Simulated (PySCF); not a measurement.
## Trend along the chalcogens: MAt molecules

PBE0 with triple-zeta basis sets in PySCF, for the lowest determinant that a PBE0 search found; no spin–orbit coupling. De refers to high-spin ground-configuration atoms. A positive dipole means M(−)At(+).

| M | basis | state (unpaired electrons) | Re (Å) | ωe (cm⁻¹) | De (eV) | μ (D) |
| --- | --- | --- | --- | --- | --- | --- |
| O | def2-TZVPP | doublet (π ↑) | 1.971 | 632 | 2.24 | 2.81 |
| S | x2c-TZVPPall | doublet (π ↑) | 2.392 | 384 | 2.35 | 1.64 |
| Se | def2-TZVPP | doublet (π ↑) | 2.532 | 247 | 2.18 | 1.12 |

The shortest bond is that of AtO (1.971 Å), the longest that of AtSe (2.532 Å).

The rows differ in basis set, which adds steps of its own.

Down a group the atoms grow and get heavier, so bonds lengthen and wavenumbers fall; this series shows no clear exception.

Spin–orbit coupling is left out, which matters for elements this heavy, above all for dissociation energies. States were picked by a PBE0 search and need not be the measured ground states.
